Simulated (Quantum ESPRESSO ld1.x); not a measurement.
Values are calculated unless marked as measured or tabulated.
Coherent X-ray form factor from a spherical all-electron density. Level of theory: scalar-relativistic Kohn-Sham, revPBE, spin-unpolarised, spherical densities, point nucleus (ld1.x of Quantum ESPRESSO 7.5).

| sin(theta)/lambda (1/angstrom) | f0 (electrons) |
|---|---|
| 0.05 | 53.945 |
| 0.1 | 53.781 |
| 0.15 | 53.508 |
| 0.2 | 53.131 |
| 0.25 | 52.651 |
| 0.3 | 52.073 |
| 0.4 | 50.643 |
| 0.5 | 48.890 |
| 0.6 | 46.869 |
| 0.8 | 42.275 |
| 1 | 37.363 |
| 1.25 | 31.445 |
| 1.5 | 26.322 |
| 2 | 19.230 |

The species is in the configuration that NIST lists as its ground one. Which atom or ion scatters so?

Answer. The californium ion Cf44+, [Kr] 4d10 4f8. Extrapolating in s^2 from the first two rows gives f0(0) = 54.0, near the electron count 54; among species with that count, the fall with angle is slower the higher Z, and the table is that of Z = 98; from so few rows the species is fixed only to a neighbour or two.

Timing: the calculation behind this took 0.71 s on one thread of Intel Xeon at 2.6 GHz. The host was shared with other jobs.
